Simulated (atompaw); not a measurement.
**What one change does to a pseudopotential (Pa, PAW (atompaw))**

```json
{"Element": "Pa", "Generator": "atompaw 4.2.0.5", "Type": "PAW", "Functional": "PBE", "Relativity": "scalar-relativistic", "Frozen core": "[Rn]", "Valence charge": "5", "Reference configuration": "5f2 6d1.5 7s1.5 7p0", "Partial waves": "7s (bound): rc 3.00 bohr; 7s channel at 2.05 Ry: rc 3.00 bohr; 7p (bound, empty): rc 3.00 bohr; 7p channel at 1.95 Ry: rc 3.00 bohr; 6d (bound): rc 3.00 bohr; 6d channel at 2.15 Ry: rc 3.00 bohr; 5f (bound): rc 3.00 bohr; 5f channel at 4.7 Ry: rc 3.00 bohr", "Local potential": "vpsmatchnc scheme with l = 4 at 0 Ry, radius 2.25 bohr", "Core correction": "smooth core density matched at 2.90 bohr", "Augmentation charge": "sinc compensation charge, radius 2.95 bohr; PAW radius 3.00 bohr; waves and projectors: custom polynom gramschmidtortho"}
```

Change: local potential vpsmatchnc scheme with l = 4 at 0 Ry, radius 2.02 bohr.

Cutoffs: the cutoffs (Ry, on a coarse ladder) from which the occupation-weighted sum of valence levels, in a spherical-Bessel basis at the reference potential, stays within 10 and 1 mRy of its value at 400 Ry; they do not see the model core or the augmentation charge, which bear on the density cutoff.

Question: What does the change do?

Answer: The potential gets neither clearly harder nor softer (12 Ry and 21 Ry → 12 Ry and 21 Ry); both files keep a bound ghost (p, s); the range in which the p phases agree widens (upper end 0.8 → at the end of the scan).

| quantity | base | changed |
| --- | --- | --- |
| cutoff, loose | 12 Ry | 12 Ry |
| cutoff, tight | 21 Ry | 21 Ry |
| bound ghosts | s, p | s, p |
| s: phases at 3.01 bohr within 0.05 rad from the reference energy up to (Ry; the scan ends near 5) | 4.8 | 4.6 |
| p: phases at 3.01 bohr within 0.05 rad from the reference energy up to (Ry; the scan ends near 5) | 0.8 | to the end of the scan |
| d: phases at 3.01 bohr within 0.05 rad from the reference energy up to (Ry; the scan ends near 5) | 3.3 | 2.7 |
| f: phases at 3.01 bohr within 0.05 rad from the reference energy up to (Ry; the scan ends near 5) | 0.5 | 0.6 |
| lowest overlap eigenvalue by channel | s 0.21, p 0.66, d 0.92, f 0.98 | s 0.21, p 0.66, d 0.92, f 0.98 |

 A true bound ghost makes a file unfit for plane-wave use even where its test errors are small: the radial tests pick states by their node count and pass the ghost by. The cutoffs see the waves, projectors and local potential, not the compensation charge or the core.

Timing: two timed runs behind this needed 12 s of wall time each, on one thread (processor not recorded).
